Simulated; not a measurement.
Fm16+, 84 electrons, occupied as [Hg] 5f4.

Calculated with a radial shooting solver on a logarithmic mesh with Libxc functionals: Dirac Kohn-Sham, BLYP, spin-unpolarised, spherical densities, finite nucleus; open shells fill j = l - 1/2 first; Fermi nuclear charge, rms radius 5.89 fm (estimated from 0.836 A^(1/3) + 0.57 fm).

Energy parts (hartree):
total: -34805.9478
kinetic: 44819.3414
electron-nucleus: -90885.3525
Hartree: 11809.5972
exchange-correlation: -549.5339

Orbitals (lengths in bohr, moments of r in powers of bohr; <r^-3> diverges for s and p1/2; r(90%) holds 90 % of the orbital's charge):
[
 {"orbital": "1s1/2", "occ.": "2", "eigenvalue (hartree)": "-5235.738", "<r^-3>": "-", "r(90%)": "0.0225", "<r^4>": "1.242e-07", "<1/r>": "143.4"},
 {"orbital": "2s1/2", "occ.": "2", "eigenvalue (hartree)": "-1019.870", "<r^-3>": "-", "r(90%)": "0.0789", "<r^4>": "0.00001608", "<1/r>": "37.02"},
 {"orbital": "2p1/2", "occ.": "2", "eigenvalue (hartree)": "-988.3055", "<r^-3>": "-", "r(90%)": "0.0677", "<r^4>": "8.902e-06", "<1/r>": "37.10"},
 {"orbital": "2p3/2", "occ.": "4", "eigenvalue (hartree)": "-773.4185", "<r^-3>": "48060", "r(90%)": "0.0828", "<r^4>": "0.00001968", "<1/r>": "25.12"},
 {"orbital": "3s1/2", "occ.": "2", "eigenvalue (hartree)": "-272.8998", "<r^-3>": "-", "r(90%)": "0.192", "<r^4>": "0.0005709", "<1/r>": "13.32"},
 {"orbital": "3p1/2", "occ.": "2", "eigenvalue (hartree)": "-258.1022", "<r^-3>": "-", "r(90%)": "0.184", "<r^4>": "0.0004746", "<1/r>": "13.26"},
 {"orbital": "3p3/2", "occ.": "4", "eigenvalue (hartree)": "-207.5107", "<r^-3>": "12380", "r(90%)": "0.212", "<r^4>": "0.0008429", "<1/r>": "10.07"},
 {"orbital": "3d3/2", "occ.": "4", "eigenvalue (hartree)": "-184.1618", "<r^-3>": "2221", "r(90%)": "0.188", "<r^4>": "0.0005215", "<1/r>": "9.978"},
 {"orbital": "3d5/2", "occ.": "6", "eigenvalue (hartree)": "-174.4409", "<r^-3>": "1620", "r(90%)": "0.196", "<r^4>": "0.0006107", "<1/r>": "9.397"},
 {"orbital": "4s1/2", "occ.": "2", "eigenvalue (hartree)": "-81.32333", "<r^-3>": "-", "r(90%)": "0.400", "<r^4>": "0.01109", "<1/r>": "5.723"},
 {"orbital": "4p1/2", "occ.": "2", "eigenvalue (hartree)": "-74.40982", "<r^-3>": "-", "r(90%)": "0.400", "<r^4>": "0.01101", "<1/r>": "5.621"},
 {"orbital": "4p3/2", "occ.": "4", "eigenvalue (hartree)": "-60.64127", "<r^-3>": "3430", "r(90%)": "0.453", "<r^4>": "0.01827", "<1/r>": "4.531"},
 {"orbital": "4d3/2", "occ.": "4", "eigenvalue (hartree)": "-49.70841", "<r^-3>": "589.0", "r(90%)": "0.455", "<r^4>": "0.01821", "<1/r>": "4.359"},
 {"orbital": "4d5/2", "occ.": "6", "eigenvalue (hartree)": "-47.26027", "<r^-3>": "416.7", "r(90%)": "0.470", "<r^4>": "0.02079", "<1/r>": "4.155"},
 {"orbital": "4f5/2", "occ.": "6", "eigenvalue (hartree)": "-32.87027", "<r^-3>": "108.3", "r(90%)": "0.462", "<r^4>": "0.01913", "<1/r>": "3.920"},
 {"orbital": "4f7/2", "occ.": "8", "eigenvalue (hartree)": "-32.18791", "<r^-3>": "100.2", "r(90%)": "0.469", "<r^4>": "0.02036", "<1/r>": "3.843"},
 {"orbital": "5s1/2", "occ.": "2", "eigenvalue (hartree)": "-27.42463", "<r^-3>": "-", "r(90%)": "0.790", "<r^4>": "0.1726", "<1/r>": "2.626"},
 {"orbital": "5p1/2", "occ.": "2", "eigenvalue (hartree)": "-24.53217", "<r^-3>": "-", "r(90%)": "0.817", "<r^4>": "0.1956", "<1/r>": "2.522"},
 {"orbital": "5p3/2", "occ.": "4", "eigenvalue (hartree)": "-20.83495", "<r^-3>": "926.1", "r(90%)": "0.920", "<r^4>": "0.3148", "<1/r>": "2.117"},
 {"orbital": "5d3/2", "occ.": "4", "eigenvalue (hartree)": "-16.51418", "<r^-3>": "142.1", "r(90%)": "1.000", "<r^4>": "0.4324", "<1/r>": "1.930"},
 {"orbital": "5d5/2", "occ.": "6", "eigenvalue (hartree)": "-15.93181", "<r^-3>": "99.91", "r(90%)": "1.03", "<r^4>": "0.4879", "<1/r>": "1.855"},
 {"orbital": "6s1/2", "occ.": "2", "eigenvalue (hartree)": "-12.11509", "<r^-3>": "-", "r(90%)": "1.49", "<r^4>": "2.196", "<1/r>": "1.296"},
 {"orbital": "5f5/2", "occ.": "4", "eigenvalue (hartree)": "-10.88031", "<r^-3>": "19.66", "r(90%)": "1.22", "<r^4>": "0.9481", "<1/r>": "1.545"},
 {"orbital": "5f7/2", "occ.": "0", "eigenvalue (hartree)": "-10.75914", "<r^-3>": "18.17", "r(90%)": "1.24", "<r^4>": "0.9959", "<1/r>": "1.521"}
]

The highest occupied level is 5f5/2 at -296.07 eV. The electron density at the nucleus is 1.218e+07 e/bohr^3. The density falls to 0.001 e/bohr^3 at r = 2.11 bohr. Summed over all electrons, <r^2> = 18.57 bohr^2, which gives a Langevin (diamagnetic) susceptibility term of -14.7 x 10^-6 cm^3/mol. For comparison, the ionisation energy in NIST's Atomic Spectra Database is 326 eV (theoretical). In exact Kohn-Sham theory the highest level is minus the ionisation energy, but local and semilocal functionals leave it too shallow, through self-interaction and a potential that decays too fast; potentials with the right tail come closer.

Beside tabulated values, note that spin-unpolarised runs miss the spin-polarisation part of the exchange energy of open shells.

Timing: the calculation behind this took 0.16 s of wall time on one thread (processor not recorded).
